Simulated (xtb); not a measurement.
HGe, doublet, from a rough starting geometry.

Here is a job for xtb.
```
$ xtb mol.xyz --gfn 2 --uhf 1 --opt vtight --json

# file mol.xyz
2

Ge     0.01120817    -0.02112828    -0.79950358
H     -0.06787587     0.07892034     0.87992850
```

Q: What does this run give for the dipole moment, total energy at the end of the optimisation?

A: 
| Quantity | Result |
|---|---|
| dipole moment | 1.41 D |
| total energy at the end of the optimisation | -2.366151 Ha |
